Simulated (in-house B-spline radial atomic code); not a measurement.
Values are calculated unless marked as measured or tabulated.
## C6 from the polarisability at imaginary frequency: Lr³⁺

BLYP linear response of the closed shell [Rn] 5f14, from an all-electron radial atomic-structure program (B-spline basis); scalar-relativistic (spin-free one-electron X2C), finite nucleus, no spin-orbit coupling; shells from n = 4 respond.

The dispersion coefficient of two like species is C6 = (3/π) ∫ α(iu)² du from 0 to ∞.

```csv
u (hartree),α(iu) (bohr³)
0,5.988
0.24,5.704
0.56,4.906
0.96,3.944
1.6,2.804
2.4,1.932
3.6,1.229
5.6,0.6922
8,0.4121
12,0.2183
20,0.09494
40,0.03059
```

Task: Fit one oscillator, α(iu) = α(0)/(1 + u²/ω²), through u = 2.4 and estimate C6.

Result: From α(0)/α(iu) − 1 = 5.988/1.932 − 1 = 2.0994, ω = u/√2.0994 = 1.6564 hartree (45.1 eV). London's formula gives C6 = (3/4) α(0)² ω = 0.75 × 5.988² × 1.6564 = 44.54 hartree·bohr⁶, and the oscillator holds f = α(0) ω² = 16.43 electrons, of a sum of oscillator strengths of 81.2.

Task: How does that compare with the full integral?

Result: The program's quadrature over all excitations gives C6 = 40.8, so the single oscillator is off by +9.2 %. At the last point the fit gives α = 0.0103 against 0.0306: higher excitations, and deeper shells where there are any, keep the true curve higher at large u.

The calculation behind this took 4 s of wall time on one thread of Intel Xeon 6975P-C (Granite Rapids). The host was shared, so the time is rough.
